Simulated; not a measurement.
Harmonic frequencies (cm⁻¹) at PBE0-D4/def2-TZVP from the program: 86, 93, 102, 309, 390, 410, 426, 463, 562, 589, 702, 706, 867, 880, 918, 936, 937, 941, 944, 2199, 2208, 2212, 2216, 2223, 2224, 2226, 2229.

(1) Which molecule is it?
A. `C=C[Si](F)(Cl)Cl`
B. `F[Si](F)(F)[SiH3]`
C. `[SiH3][SiH2][SiH3]`
D. `CO[SiH2]C`

Answers

(1) C.

Wall-clock times of runs on species here: PBE0-D4/def2-TZVP vibrational analysis (4 runs), 52 s to 2.1 min each. They ran on 4 threads of Arm Neoverse V2 or Intel Xeon 6975P-C (where recorded). Some shared hosts; development build.
